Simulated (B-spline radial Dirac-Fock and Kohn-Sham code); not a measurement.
# How the binding energies of Ac²⁷⁺ add up

System: the Ac²⁷⁺ ion, [Kr] 4d10 4f14 5s2; nuclear rms radius 5.6697 fm (A = 227).

The computed values come from a B-spline atomic structure program: Dirac-Fock (average of configuration) total-energy differences with a finite nucleus, the Breit interaction including its frequency dependence, and self-energy and vacuum-polarisation corrections. No correlation. Energies are counted from the vacuum level.

All terms are in eV, carry their sign (relaxation lowers the binding energy) and add up to the binding energy; ⟨r⟩ is the mean radius of the orbital in the initial state.

```
subshell  −ε (Koopmans)  relaxation    Gaunt  retardation      QED  binding energy  ⟨r⟩ (bohr)
       K       108257.1      -86.46  -472.39        45.14  -227.63        107515.8       0.014
      L1        20736.6      -46.70   -56.60         4.34   -36.89         20600.8       0.059
      L2        19974.0      -52.09   -95.79         9.42    -2.33         19833.2       0.048
      L3        16717.4      -46.82   -61.86        14.43    -4.64         16618.5       0.058
      M1         5776.0      -21.56   -11.38         0.89    -8.71          5735.3       0.154
      M2         5431.0      -22.97   -19.18         1.61    -0.81          5389.7       0.145
      M3         4677.3      -20.19   -12.06         2.95    -1.24          4646.8       0.163
      M4         4131.1      -23.48    -8.86         0.91     0.60          4100.2       0.141
      M5         3976.5      -22.55    -6.32         0.98     0.21          3948.9       0.146
      N1         1985.7       -5.12    -2.94         0.27    -2.31          1975.6       0.335
      N2         1829.6       -5.28    -4.80         0.42    -0.18          1819.8       0.335
      N3         1631.1       -4.14    -2.88         0.77    -0.30          1624.5       0.367
      N4         1381.8       -4.41    -1.79         0.19     0.17          1376.0       0.364
      N5         1344.3       -4.06    -1.19         0.22     0.07          1339.3       0.374
      N6         1017.8       -4.71    -0.34         0.00     0.15          1012.9       0.361
      N7         1008.3       -4.52    -0.06         0.01     0.11          1003.9       0.366
      O1          891.1       -0.48    -0.93         0.09    -0.69           889.1       0.659
```

For the deepest level, K (1s), the Breit terms make up -0.397 % of the binding energy, QED -0.212 % and orbital relaxation -0.080 %.

Spin-orbit splittings: 2p 3214.7 eV, 3p 742.9 eV, 3d 151.3 eV, 4p 195.3 eV, 4d 36.66 eV, 4f 9.08 eV.

Going to the tabulated ground configuration of the next ion removes an electron from O1 (5s), computed at 889.1 eV. NIST lists 920 ± 50 eV as the ionisation energy of this species (theoretical), +30.89 eV from the computed value, within the stated uncertainty.
